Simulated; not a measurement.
`[BH2][GeH]1[CH2][O]1` + H–F → `[F][GeH]1[CH2][O]1` + BH₃ at 400 K and 1 bar (cleavage of the Ge–B bond).

Calculated with an electronic-structure code (gas phase, PBE0-D4/def2-TZVP geometries, no zero-point term in ΔE). CBS: MP2 limit from def2 TZ/QZ plus the TZ coupled-cluster correction, frozen cores. This one scheme is used for every species. For Ge outer-core shells are correlated without core-valence functions, which leaves a few kJ/mol of doubt a bond. Scalar relativity is left out up to krypton.

```tsv
species	CCSD(T)/CBS energy (Eh)	H − E (kJ/mol)	S (J/(mol·K))
`[BH2][GeH]1[CH2][O]1`	-2217.06405	180.5	348.2
H–F	-100.39570	36.5	182.2
`[F][GeH]1[CH2][O]1`	-2290.91779	129.0	325.8
BH₃	-26.55200	82.6	199.4
```

H − E and S are ideal-gas, rigid-rotor, harmonic terms from PBE0-D4/def2-TZVP, for one conformer and one mirror image of each species. 1 Eh = 2625.50 kJ/mol, R = 8.31446 J/(mol·K).

Problem. By hand: ΔE, ΔH, ΔS and ΔG.

Solution. ΔE = (-2290.91779) + (-26.55200) − (-2217.06405) − (-100.39570) = -0.01004 Eh = -26.4 kJ/mol. Δ(H − E) = 129.0 + 82.6 − 180.5 − 36.5 = -5.4, so ΔH = -31.8 kJ/mol. ΔS = 325.8 + 199.4 − 348.2 − 182.2 = -5.2 J/(mol·K). ΔG = -31.8 − 400 × (-5.2)/1000 = -29.7 kJ/mol.

Problem. By hand: the equilibrium constant, and the temperature at which ΔG would vanish if ΔH and ΔS stayed fixed.

Solution. log₁₀ K = −ΔG/(RT ln 10) = 3.9. ΔG = 0 at ΔH/ΔS = 6115 K, far beyond where these terms or the molecules hold.

The number of gas molecules stays the same, so ΔS is small and ΔH decides. A doubt of 5 kJ/mol in ΔE shifts log₁₀ K by 0.7 here. Other conformers and mirror images would add mixing entropy, several J/(mol·K) or more a flexible species. These are equilibria of isolated gas molecules and say nothing of rates. Largest T1 diagnostic: 0.018 (customary marks: 0.02 for closed shells, 0.045 for open ones).

Wall-clock times of runs on species here (2 to 9 atoms): PBE0-D4/def2-TZVP relaxation (4 runs), 0.76 to 62 s each; PBE0-D4/def2-TZVP vibrational analysis (4 runs), 1.2 s to 3 min each. They ran on 2 threads of Arm Neoverse V1 (where recorded). Some hosts were shared, and the program was a development build.
